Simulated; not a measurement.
Cost and result for the atomization energy of `[OH][Ga]([F])[CH2][SiH3]` (11 atoms, 10 bonds).

Cartesian coordinates in Å:
```
O 2.314 -1.480 -0.076
Ga 0.750 -1.183 0.710
F 0.177 -2.629 1.516
C -0.321 0.439 0.763
Si -1.051 0.916 -0.893
H 2.662 -0.728 -0.561
H 0.316 1.255 1.118
H -1.115 0.282 1.497
H 0.046 1.163 -1.869
H -1.901 -0.185 -1.418
H -1.876 2.149 -0.786
```

Total charge 0; spin multiplicity 1. Correlated methods include outer-core shells of Ga, which these sets cover unevenly. Scalar relativity is left out up to krypton. The geometry is a stationary point of PBE0-D4/def2-TZVP. It is one conformer, not always the lowest. Program: an electronic-structure code. All runs use 4 threads of an Arm Neoverse V2 on a shared host. Times are those of one run each, without the atoms' runs, and a repeat can differ threefold. Electronic energies, without spin–orbit coupling; frozen cores. CCSD(T)/CBS adds CCSD(T) − MP2 in def2-TZVPP to the MP2 limit, and its time is that of the two runs behind it. T1 = 0.014. With those shells the extrapolation isn't a true limit. B3LYP takes the VWN-RPA correlation (the form of Gaussian; ORCA's B3LYP/G).

CCSD(T)/CBS is a level of theory with its own doubt, some kJ/mol a heavy atom from the limit and from the frozen cores, so smaller differences don't rank the functionals.

| level | functions | wall time |
| --- | --- | --- |
| PBE-D4/def2-TZVPP (with forces) | 267 | 3 s |
| PBE0-D4/def2-TZVPP | 267 | 3.9 s |
| r2SCAN-D4/def2-TZVPP (with forces) | 267 | 6 s |
| B3LYP-D4/def2-TZVPP (with forces) | 267 | 6.5 s |
| B2PLYP/def2-TZVPP | 267 | 7 s |
| ωB97X-V/def2-TZVPP | 267 | 10 s |
| ωB97M-V/def2-TZVPP (with forces) | 267 | 15 s |
| MP2/def2-QZVPP | 510 | 28 s |
| CCSD(T)/def2-TZVPP | 267 | 5.1 min |
| CCSD(T)/CBS(def2) | – | 5.6 min |

(1) What atomization energy does each give, and how far from CCSD(T)/CBS? (Estimate.)

Answers

(1) The calculation gave: 
```
                             level  atomization (kcal/mol)  difference from CCSD(T)/CBS  per bond
   PBE-D4/def2-TZVPP (with forces)                   901.5                         -1.0      -0.1
                PBE0-D4/def2-TZVPP                   887.3                        -15.2      -1.5
r2SCAN-D4/def2-TZVPP (with forces)                   898.9                         -3.6      -0.4
 B3LYP-D4/def2-TZVPP (with forces)                   889.4                        -13.1      -1.3
                 B2PLYP/def2-TZVPP                   885.9                        -16.6      -1.7
                ωB97X-V/def2-TZVPP                   900.7                         -1.8      -0.2
  ωB97M-V/def2-TZVPP (with forces)                   895.7                         -6.8      -0.7
                    MP2/def2-QZVPP                   910.4                          7.9       0.8
                CCSD(T)/def2-TZVPP                   881.1                        -21.4      -2.1
                 CCSD(T)/CBS(def2)                   902.5                          0.0       0.0
```

From PBE to PBE0 (25 % exact exchange), in def2-TZVPP and without D4, the atomization energy moves by −13.4 kcal/mol: exact exchange takes away binding that semilocal exchange gives to molecules. In def2-TZVPP, CCSD(T) changes the Hartree–Fock value by +225.3 kcal/mol (the triples alone add +12.5 kcal/mol) and MP2 changes it by +241.7 kcal/mol; breaking electron pairs costs correlation energy, which Hartree–Fock lacks. The D4 term adds +8.8 kcal/mol with B3LYP and +4.6 kcal/mol with PBE0; it sums over pairs of atoms, weighted by their polarisabilities, and B3LYP, whose exchange is more repulsive, gets the larger term.
